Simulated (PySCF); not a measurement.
A geometry optimisation on Mo(NH3)(CO)5 (`[NH3]->[Mo](<-[C-]#[O+])(<-[C-]#[O+])(<-[C-]#[O+])(<-[C-]#[O+])<-[C-]#[O+]`).

Computed with PBE0-D3(BJ)/def2-SVP geometry optimisation, gas phase, def2 core potentials past Kr (PySCF 2.14.0). Start geometry: GFN2-xTB. The command runs a driver script over a list of jobs; the input below is this job's line of settings and its coordinates in Å.

Command:
```bash
OMP_NUM_THREADS=1 python probes_run.py task.json out
```

Input:
```
{"job": {"xc": "PBE0", "basis": "def2-SVP", "d3": "d3bj", "grid": 1, "maxiter": 40, "shake": 0.03, "kind": "geom"}, "charge": 0, "multiplicity": 1}
Mo     0.064930    -0.072110    -0.323490
N     -0.032260    -0.015270     2.023690
H     -0.788180    -0.647100     2.353070
H     -0.117120     0.930270     2.393170
H      0.873470    -0.321710     2.374480
C      0.000810     0.013530    -2.290200
O      0.046800    -0.012580    -3.422880
C      2.016660     0.015920    -0.361340
O      3.100400     0.009400    -0.368070
C     -1.970660    -0.000550    -0.330470
O     -3.124000    -0.003620    -0.425790
C      0.027460     1.973880    -0.338920
O     -0.069930     3.136880    -0.475450
C     -0.048500    -1.953770    -0.328040
O     -0.012660    -3.129290    -0.435760
```

Output:
```
step   0  E = -690.37654944  max force = 0.180807
step   1  E = -690.40859890  max force = 0.039468
step   2  E = -690.41121399  max force = 0.009010
step   3  E = -690.41156416  max force = 0.003301
step   4  E = -690.41170189  max force = 0.002228
step   5  E = -690.41174124  max force = 0.001061
step   6  E = -690.41175666  max force = 0.000749
step   7  E = -690.41176061  max force = 0.000340
optimisation converged
```

Energies in Eh; «max force» is the largest Cartesian gradient component in Eh/bohr.

Problem. How much energy does the optimisation release, in kcal/mol?

Solution. E(step 0) − E(last step) = 0.035211 Eh, which is 22.1 kcal/mol.

Problem. Give the first gradient maximum in eV/Å.

Solution. With 1 Eh/bohr = 51.422 eV/Å, 9.297 eV/Å.

In short: final energy -690.41176 Eh after 7 steps; dipole 6.32 D.

Problem. Where do the atoms end?

Solution. 0.067 Å rms from the input after alignment:
```
atom  x, y, z in Å
Mo1    0.0020   -0.0025   -0.3137
N2    -0.0122   -0.0079    2.0122
H3    -0.7469   -0.6080    2.3850
H4    -0.1665    0.9196    2.4048
H5     0.8661   -0.3477    2.4018
C6     0.0104   -0.0114   -2.2886
O7     0.0156   -0.0177   -3.4398
C8     2.0433    0.0062   -0.3477
O9     3.1877    0.0121   -0.4123
C10   -2.0395   -0.0031   -0.3594
O11   -3.1832   -0.0023   -0.4317
C12   -0.0040    2.0381   -0.3668
O13   -0.0088    3.1817   -0.4424
C14    0.0035   -2.0446   -0.3451
O15   -0.0002   -3.1888   -0.4124
```

The run took 8.0 min wall on an AMD EPYC with one thread (shared host), and the process peaked at 1.2 GiB of memory.
Labels such as C1 count atoms from 1, the log's own numbers from 0.
